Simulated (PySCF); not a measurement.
Al2(mu-NH2)2(Me)4 (C₄H₁₆Al₂N₂), SMILES [CH3][Al]([CH3])[NH2].[CH3][Al]([CH3])[NH2] (of the two monomers; the molecule is their bridged dimer), neutral, multiplicity 1.

The structure is a stationary point at ωB97X-D3(BJ)/def2-SVP. The isomer is the one that the SMILES or the coordinates give; other isomers of the formula were not compared. One conformer was computed; it need not be the lowest.

These are TDA-ωB97X/def2-SVP (PySCF 2.14.0) values and carry that method's errors.

Vertical excitations.  State labels are in the subgroup D2h.

```csv
state,symmetry,energy (eV),λ (nm),f,main pairs
S1,B3g,7.82,158,0.000,"HOMO−1→LUMO 67 %, HOMO→LUMO+2 22 %"
S2,B2u,7.85,158,0.269,"HOMO→LUMO 71 %, HOMO−1→LUMO+2 21 %"
S3,B1u,7.92,157,0.246,HOMO−2→LUMO 77 %
S4,B2g,8.05,154,0.000,HOMO−2→LUMO+1 82 %
S5,B1g,8.08,153,0.000,"HOMO→LUMO+1 80 %, HOMO−1→LUMO+6 16 %"
S6,Au,8.12,153,0.000,"HOMO−1→LUMO+1 78 %, HOMO→LUMO+6 17 %"
S7,Ag,8.60,144,0.000,"HOMO−3→LUMO 31 %, HOMO→LUMO+3 31 %, HOMO−2→LUMO+2 26 %, HOMO−1→LUMO+8 7 %"
S8,B3g,8.75,142,0.000,"HOMO−1→LUMO+4 43 %, HOMO→LUMO+2 22 %, HOMO−2→LUMO+3 10 %, HOMO−1→LUMO 7 %"
S9,B2u,8.86,140,0.132,"HOMO→LUMO+4 51 %, HOMO−1→LUMO+2 26 %, HOMO→LUMO 11 %"
S10,B1u,9.05,137,0.005,"HOMO−1→LUMO+3 37 %, HOMO−2→LUMO+4 22 %, HOMO−4→LUMO+1 11 %, HOMO→LUMO+8 7 %"
T1,B3g,7.40,168,0,"HOMO−1→LUMO 56 %, HOMO→LUMO+2 27 %"
T2,B2u,7.41,167,0,"HOMO→LUMO 59 %, HOMO−1→LUMO+2 27 %"
T3,B1u,7.52,165,0,HOMO−2→LUMO 71 %
T4,B2g,7.77,160,0,"HOMO−2→LUMO+1 76 %, HOMO−4→LUMO 12 %"
```
Triplets are in the Tamm–Dancoff approximation.
